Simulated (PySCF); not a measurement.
The PySCF input, for 2-hydroxyethyl acrylate with one C–H bond (C2–H11) stretched to 1.6 times its length and run as a closed shell:
```python
from pyscf import gto, scf, dft

mol = gto.Mole()
mol.atom = '''
    C     3.34909298    0.56643792    0.20627091
    C     2.21708328    0.67902214   -0.47299770
    C     1.01064038   -0.07733769   -0.07687092
    O     0.93298789   -0.83883177    0.85301494
    O    -0.00961259    0.19110087   -0.91212379
    C    -1.24286505   -0.46681644   -0.65783660
    C    -2.03366227    0.23952227    0.45429510
    O    -3.33446312   -0.26707915    0.58044038
    H     4.23990360    1.10679499   -0.06386435
    H     3.40222010   -0.08490155    1.06367143
    H     2.03872354    1.69567537   -1.85731783
    H    -1.79368270   -0.42908754   -1.60232093
    H    -1.05792275   -1.50820318   -0.37478674
    H    -1.54665864    0.06629711    1.41618894
    H    -2.04391301    1.32057770    0.25035222
    H    -3.81858835   -0.11239662   -0.23885974
'''
mol.basis = 'sto-3g'
mol.verbose = 4
mol.build()

mf = dft.RKS(mol)
mf.xc = 'pbe0'
mf.kernel()
```

Problem. What total energy does PBE0/STO-3G (PySCF) give?

Solution. -414.911035 Ha

Problem. What is the computed HOMO energy (PBE0/STO-3G)?

Solution. -4.33 eV

Problem. What number of basis functions does PBE0/STO-3G give?

Solution. 48

Problem. Estimate the nuclear repulsion energy that PBE0/STO-3G returns for this input.

Solution. 367.1409 Eh

Problem. Estimate the Mulliken (on the basis functions themselves) charges in atom order that PBE0/STO-3G returns for this input.

Solution. C1 -0.18, C2 -0.03, C3 0.23, O4 -0.23, O5 -0.19, C6 -0.06, C7 -0.06, O8 -0.28, H9 0.10, H10 0.11, H11 0.03, H12 0.09, H13 0.10, H14 0.10, H15 0.07, H16 0.20

Problem. What is the computed HOMO-LUMO gap (PBE0/STO-3G)?

Solution. 6.21 eV
